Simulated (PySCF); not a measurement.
## Two-component Hartree-Fock for Am⁴⁹⁺ (americium, charge +49)

Start: [Kr] 4d10. Calculated with PySCF 2.14 in an uncontracted even-tempered set (16 s from 7.1 bohr⁻², ratio 2.8; 14 p from 9.3 bohr⁻², ratio 2.8; 9 d from 9.3 bohr⁻², ratio 2.8; 3 f from 41 bohr⁻², ratio 3): generalised Hartree-Fock with the X2C-1e Hamiltonian and a Gaussian nucleus; one run each with spin-orbit coupling (SO) switched off, then screened by Boettger's factors.

```json
{"spinor shell": "1s1/2", "electrons": "2", "ε, spin-free (eV)": "-128142.5", "ε, screened SO (eV)": "-128046.9", "weight of nominal j (screened SO)": "1.000", "rms radius, screened SO (bohr)": "0.0145"}
{"spinor shell": "2s1/2", "electrons": "2", "ε, spin-free (eV)": "-26344.8", "ε, screened SO (eV)": "-26314.9", "weight of nominal j (screened SO)": "1.000", "rms radius, screened SO (bohr)": "0.0590"}
{"spinor shell": "2p1/2", "electrons": "2", "ε, spin-free (eV)": "-22126.5", "ε, screened SO (eV)": "-25462.7", "weight of nominal j (screened SO)": "1.000", "rms radius, screened SO (bohr)": "0.0492"}
{"spinor shell": "2p3/2", "electrons": "4", "ε, spin-free (eV)": "-22126.5", "ε, screened SO (eV)": "-20970.9", "weight of nominal j (screened SO)": "1.000", "rms radius, screened SO (bohr)": "0.0592"}
{"spinor shell": "3s1/2", "electrons": "2", "ε, spin-free (eV)": "-8525.2", "ε, screened SO (eV)": "-8515.8", "weight of nominal j (screened SO)": "1.000", "rms radius, screened SO (bohr)": "0.150"}
{"spinor shell": "3p1/2", "electrons": "2", "ε, spin-free (eV)": "-7341.1", "ε, screened SO (eV)": "-8132.2", "weight of nominal j (screened SO)": "1.000", "rms radius, screened SO (bohr)": "0.142"}
{"spinor shell": "3p3/2", "electrons": "4", "ε, spin-free (eV)": "-7341.1", "ε, screened SO (eV)": "-7057.9", "weight of nominal j (screened SO)": "1.000", "rms radius, screened SO (bohr)": "0.161"}
{"spinor shell": "3d3/2", "electrons": "4", "ε, spin-free (eV)": "-6345.1", "ε, screened SO (eV)": "-6471.0", "weight of nominal j (screened SO)": "1.000", "rms radius, screened SO (bohr)": "0.139"}
{"spinor shell": "3d5/2", "electrons": "6", "ε, spin-free (eV)": "-6345.1", "ε, screened SO (eV)": "-6256.3", "weight of nominal j (screened SO)": "1.000", "rms radius, screened SO (bohr)": "0.144"}
{"spinor shell": "4s1/2", "electrons": "2", "ε, spin-free (eV)": "-3728.6", "ε, screened SO (eV)": "-3725.4", "weight of nominal j (screened SO)": "1.000", "rms radius, screened SO (bohr)": "0.309"}
{"spinor shell": "4p1/2", "electrons": "2", "ε, spin-free (eV)": "-3296.8", "ε, screened SO (eV)": "-3549.9", "weight of nominal j (screened SO)": "1.000", "rms radius, screened SO (bohr)": "0.307"}
{"spinor shell": "4p3/2", "electrons": "4", "ε, spin-free (eV)": "-3296.8", "ε, screened SO (eV)": "-3204.5", "weight of nominal j (screened SO)": "1.000", "rms radius, screened SO (bohr)": "0.343"}
{"spinor shell": "4d3/2", "electrons": "4", "ε, spin-free (eV)": "-2903.6", "ε, screened SO (eV)": "-2943.2", "weight of nominal j (screened SO)": "1.000", "rms radius, screened SO (bohr)": "0.325"}
{"spinor shell": "4d5/2", "electrons": "6", "ε, spin-free (eV)": "-2903.6", "ε, screened SO (eV)": "-2875.6", "weight of nominal j (screened SO)": "1.000", "rms radius, screened SO (bohr)": "0.334"}
```

```csv
quantity,spin-free,screened SO
E (hartree),-28730.21520,-28836.28600
M_J,0,0
⟨J²⟩,0.000,0.000
⟨L²⟩,0.000,0.275
⟨S²⟩,0.000,0.275
```

Breit and QED terms are absent; they matter most for the inner s and p1/2 levels.

Densities and radii are taken from the X2C orbitals without a picture-change correction, which distorts them close to the nucleus.

Without spin-orbit coupling the j labels of p, d and f shells carry no meaning; the spin-free column gives the mean over the occupied spinors of each nl shell.
